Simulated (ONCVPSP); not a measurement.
**Building the ONCV potential for Fm (LDA (Perdew-Zunger), scalar-relativistic).**

- Element: fermium
- Generator: ONCVPSP 4.0.1
- Type: optimised norm-conserving Vanderbilt (ONCV)
- Functional: LDA (Perdew-Zunger)
- Relativity: scalar-relativistic
- Frozen core: [Xe] 4f14 5d10
- Valence charge: 22
- Reference configuration: 5f12 6s2 6p6 7s1 7p1
- Partial waves: 6s+7s: rc 1.40 bohr, ncon 4, nbas 8, qcut 5.4 1/bohr, 2 projectors; 6p+7p: rc 2.65 bohr, ncon 3, nbas 6, qcut 6.5 1/bohr, 2 projectors; d scattering state at 0.36 Ha: rc 2.05 bohr, ncon 4, nbas 8, qcut 4 1/bohr, 2 projectors, debl 0.4 Ha; 5f: rc 1.10 bohr, ncon 4, nbas 8, qcut 18.4 1/bohr, 3 projectors, debl 2.7 Ha
- Local potential: polynomial inside 0.80 bohr (lpopt 4, dvloc0 0 Ha)
- Core correction: Teter function, fcfact 3, rcfact 1.5

In the d channel the program set the typed energies aside and used 0.050, 0.450 Ha.

- Cutoffs needed: 101 Ha and 119 Ha (the cutoffs (Ha) at which the residual kinetic energy of the hardest occupied pseudo-wave falls to 1 and 0.1 mHa per electron)
- Ghost test: ghosts flagged at negative energy: s at -384.9 eV, p at -152.7 eV, d at -0.36 eV; no localised positive-energy state flagged; a true bound ghost makes a file unfit for plane-wave use
- Largest excitation error: -12 meV (all-electron minus pseudo) for 5f12 6s2 6p6 7s0 7p0, out of 4 test configurations
- rms error of d²Exc/dni dnj: 3.43 mHa without and 1.00 mHa with the model core

Timing: the ONCVPSP run behind this took 7.6 s (wall time) on one thread (processor not recorded).
